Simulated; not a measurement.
Input (PBE0/def2-QZVPP):
A basis named .json is the Basis Set Exchange file of that set.

Input:
```yaml
crystal:
  periodic: [false, false, false]
  atoms:
    - {symbol: Te, position_ang: [0.04424944, 0.01794832, 1.08398968]}
    - {symbol: I, position_ang: [0.96386790, -1.85549558, -0.54142374]}
    - {symbol: I, position_ang: [-1.00728245, 1.83788590, -0.52211331]}
basis:
  gaussian:
    orbitals: def2-QZVPP.json
hamiltonian:
  xc: {name: PBE0}
total_charge: 1
magnetization: {spin_polarized: true, initial_magnetization: 1}
```

Output:

```
Functional definition: PBE0
integrals: 0.18 GiB planned
1344 factors; their error is unknown
mean field: 1.87 GiB planned
mean field evaluation 1: about -23489.1282 eV, gradient 1.3e1 eV
mean field evaluation 2: about -23488.1863 eV, gradient 2.0e1 eV
mean field evaluation 4: about -23489.9893 eV, gradient 1.6e0 eV
mean field evaluation 8: about -23490.0018 eV, gradient 7.4e-2 eV
mean field evaluation 16: about -23490.1151 eV, gradient 5.6e-4 eV
mean field -23490.11507937 eV, -863.2458069950 hartree, gradient 1.4e-5 eV, S^2 0.754603; 0 other end points of the search recorded, 0 dependent functions left out
reference -23490.11510878 eV, -863.2458080757 hartree; 37, 36 occupied and 209, 210 virtual orbitals, 1344 factors
Total energy: -23490.11510878 eV, -863.2458080757 hartree
```
